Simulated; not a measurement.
`[SiH3]C1(Cl)C=C1` + `BNC` → `BN(C)[SiH3]` + `ClC1C=C1`  (ligand exchange at the Si–C bond)

Calculated with an electronic-structure code (gas phase, PBE0-D4/def2-TZVP geometries, no zero-point term in ΔE). CCSD(T)/CBS adds triple-zeta CCSD(T) − MP2 to the extrapolated MP2 energy (def2 sets, frozen cores).

```
           species  CCSD(T)/CBS(def2) energy (Eh)
`[SiH3]C1(Cl)C=C1`                     -865.92181
             `BNC`                     -121.18426
     `BN(C)[SiH3]`                     -411.47782
        `ClC1C=C1`                     -575.64290
```

(1) Work out ΔE.

Largest T1 diagnostic among the species: 0.012.

Results:

(1) ΔE = (-411.47782) + (-575.64290) − (-865.92181) − (-121.18426) = -0.01465 Eh = -9.2 kcal/mol.

In def2-TZVPP, CCSD(T) changes the Hartree–Fock value by +2.1 kcal/mol (the triples alone add +0.5 kcal/mol) and MP2 changes it by +2.0 kcal/mol. From PBE to PBE0 (25 % exact exchange), in def2-TZVPP and without D4, ΔE moves by −1.2 kcal/mol.

Wall times of runs on species here: PBE0-D4/def2-TZVP vibrational analysis (3 runs), 28 s to 3.8 min each. They ran on 2 to 4 threads of Arm Neoverse V1 or Arm Neoverse V2 (where recorded). Some shared hosts; development build.
